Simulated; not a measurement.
Species: Cf II. Configuration: [Hg] 5f10 6p(1/2: 2, 3/2: 3) 7s2 (not the ground configuration). All-electron calculation, Dirac Kohn-Sham, PBE, spin-unpolarised, spherical densities, point nucleus; open shells fill j = l - 1/2 first. Program: a radial shooting solver on a logarithmic mesh with Libxc functionals.

Unscreened Slater integrals over Kohn-Sham orbitals (eV). Large and small components are both included.

| integral | value |
|---|---|
| F0(7s1/2,7s1/2) | 7.1952 |
| F0(7s1/2,5f7/2) | 9.0606 |
| G3(7s1/2,5f7/2) | 0.56594 |
| F0(7s1/2,5f5/2) | 9.0881 |
| G3(7s1/2,5f5/2) | 0.52543 |
| F0(7s1/2,6p3/2) | 8.7252 |
| G1(7s1/2,6p3/2) | 1.1389 |
| F0(5f7/2,5f7/2) | 20.930 |
| F2(5f7/2,5f7/2) | 10.230 |
| F4(5f7/2,5f7/2) | 6.6290 |
| F6(5f7/2,5f7/2) | 4.8497 |
| F0(5f7/2,5f5/2) | 21.270 |
| F2(5f7/2,5f5/2) | 10.412 |
| F4(5f7/2,5f5/2) | 6.7532 |
| G2(5f7/2,5f5/2) | 10.396 |
| G4(5f7/2,5f5/2) | 6.7450 |
| G6(5f7/2,5f5/2) | 4.9375 |
| F0(5f7/2,6p3/2) | 16.298 |
| F2(5f7/2,6p3/2) | 7.0235 |
| G2(5f7/2,6p3/2) | 4.5616 |
| G4(5f7/2,6p3/2) | 3.3527 |
| F0(5f5/2,5f5/2) | 21.625 |
| F2(5f5/2,5f5/2) | 10.611 |
| F4(5f5/2,5f5/2) | 6.8916 |
| F0(5f5/2,6p3/2) | 16.445 |
| F2(5f5/2,6p3/2) | 6.9621 |
| G2(5f5/2,6p3/2) | 4.3615 |
| G4(5f5/2,6p3/2) | 3.2306 |
| F0(6p3/2,6p3/2) | 14.350 |
| F2(6p3/2,6p3/2) | 7.8266 |

Timing: the calculation behind this needed 0.28 s of wall time on one thread (processor not recorded).
